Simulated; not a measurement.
Reactions of `N[Si](N)(F)F`.

Computed with an electronic-structure code on PBE0-D4/def2-TZVP structures; ΔE is electronic, products minus reactants. CCSD(T)/CBS is the MP2 limit (def2-TZVPP, def2-QZVPP) plus CCSD(T) − MP2 in def2-TZVPP, frozen cores. This one scheme is used for every species. Functionals use def2-TZVPP. def2 core potentials past Kr. For Ge, Sn outer-core shells are correlated without core-valence functions, which leaves a few kJ/mol of doubt a bond. Scalar relativity is left out up to krypton. Each species was taken in one conformer, which may not be the lowest.

```csv
reaction,CCSD(T)/CBS(def2) (kcal/mol)
`N[Si](N)(F)F` + `N[SiH2]O[SiH2][SiH3]` → `N[Si](N)(N)F` + `F[SiH2]O[SiH2][SiH3]`,3.3
`N[Si](N)(F)F` + `C=NC(O)O` → `C=N[Si](N)(N)F` + `OC(O)F`,29.4
`N[Si](N)(F)F` + `BO[SiH2]N` → `N[SiH2]O[Si](N)(F)F` + `BN`,?
`N[Si](N)(F)F` + `[NH2][GeH3]` → `[NH2][GeH2][Si](N)(F)F` + NH₃,18.7
`N[Si](N)(F)F` + `CNB(C)Cl` → `CN[Si](N)(F)F` + `CB(N)Cl`,?
`N[Si](N)(F)F` + `N=C([SiH3])Cl` → `N[Si](N)(F)Cl` + `N=C(F)[SiH3]`,15.6
`N[Si](N)(F)F` + `C=CC(C)(F)Cl` → `C=C[Si](N)(N)F` + `CC(F)(F)Cl`,44.1
`N[Si](N)(F)F` + `N[SiH2][SnH3]` → `N[SiH2][Si](N)(F)F` + `[NH2][SnH3]`,?
`N[Si](N)(F)F` + `CO[SiH2]N` → `N[SiH2]O[Si](N)(F)F` + CH₃NH₂,-17.3
```

(1) Fill in the missing values. (Estimate.)

Largest T1 diagnostic: 0.014, for `N=C(F)[SiH3]`.

## Answers

(1) Computed: `N[Si](N)(F)F` + `BO[SiH2]N` → `N[SiH2]O[Si](N)(F)F` + `BN`: -15.6 kcal/mol; `N[Si](N)(F)F` + `CNB(C)Cl` → `CN[Si](N)(F)F` + `CB(N)Cl`: +2.4 kcal/mol; `N[Si](N)(F)F` + `N[SiH2][SnH3]` → `N[SiH2][Si](N)(F)F` + `[NH2][SnH3]`: +30.6 kcal/mol.

Wall-clock times of runs on species here (4 to 14 atoms): PBE0-D4/def2-TZVPP single point (27 runs), 0.46 to 12 s each on 2 to 4 threads, plus one NVIDIA H100 GPU for 5 of the runs; PBE0-D4/def2-TZVP vibrational analysis (17 runs), 7.5 s to 6.4 min each on 2 to 4 threads. They ran on various AMD EPYC, Arm Neoverse and Intel Xeon processors (where recorded). Some hosts and some GPUs were shared with other jobs. The program was a development build.
